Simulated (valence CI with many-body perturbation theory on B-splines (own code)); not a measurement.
# Cf⁵⁶⁺: fill in the table

Level of theory: relativistic CI+MBPT: six valence electrons over a frozen Dirac-Fock core [Kr], radial functions for each j: 7 s, 7 p, 8 d, 6 f, 4 g, 1 h, with the one-electron correlation potential Σ1, the two-electron term Σ2, the three-electron term Σ3, Breit, model QED; selected CI, second order for the rest, scaled by the run's own slope (own B-spline code, finite nucleus).

No measured spectrum was set against this ion. As an estimate, large intervals hold to a few tenths of a per cent, small ones and those within an open d or f shell to about a per cent. Among the levels kept, up to 680 cm⁻¹ of a level comes from second order outside the variational space, and about a tenth of that is noise between levels of different J, which matters for small intervals. The list stops below the first excitations out of the core. Only levels of the ground parity were solved; by the run's estimate the other parity begins above the list, which can be wrong where configurations are misplaced.

| Level | E (eV) |
| --- | --- |
| (4d3/2^4 4d5/2^2) J=4 | 0.000 |
| (4d3/2^4 4d5/2^2) J=2 | 4.435 |
| (4d3/2^4 4d5/2^2) J=0 | 15.831 |
| (4d3/2^3 4d5/2^3) J=3 [a] | ? |
| (4d3/2^3 4d5/2^3) J=4 [a] | 74.595 |
| (4d3/2^3 4d5/2^3) J=1 [a] | 77.022 |
| (4d3/2^3 4d5/2^3) J=5 | ? |
| (4d3/2^3 4d5/2^3) J=6 | 79.842 |
| (4d3/2^3 4d5/2^3) J=2 [a] | ? |
| (4d3/2^3 4d5/2^3) J=3 [b] | ? |
| (4d3/2^3 4d5/2^3) J=0 | 88.598 |
| (4d3/2^3 4d5/2^3) J=1 [b] | 92.121 |
| (4d3/2^3 4d5/2^3) J=4 [b] | 92.579 |
| (4d3/2^3 4d5/2^3) J=2 [b] | 93.106 |
| (4d3/2^3 4d5/2^3) J=3 [c] | 93.118 |
| (4d3/2^2 4d5/2^4) J=2 [a] | ? |
| (4d3/2^2 4d5/2^4) J=0 [a] | ? |
| (4d3/2^2 4d5/2^4) J=4 [a] | 155.132 |
| (4d3/2^2 4d5/2^4) J=3 [a] | 156.366 |
| (4d3/2^2 4d5/2^4) J=5 | 157.884 |

Levels are named by their leading jj configuration (3d3/2^4 stands for four electrons in 3d with j = 3/2), which in mixed levels can hold well under half, so a name can repeat and another be missing. Letters in brackets count levels of one name in rising energy.

The levels stand in rising order. What does the calculation give for the missing energies?

(4d3/2^3 4d5/2^3) J=3 [a] 74.186; (4d3/2^3 4d5/2^3) J=5 79.465; (4d3/2^3 4d5/2^3) J=2 [a] 83.289; (4d3/2^3 4d5/2^3) J=3 [b] 84.332; (4d3/2^2 4d5/2^4) J=2 [a] 151.546; (4d3/2^2 4d5/2^4) J=0 [a] 153.004.

The run behind this needed 22 min (wall time) on one thread of Intel Xeon at 2.3 GHz. The host was shared, so the time is rough.
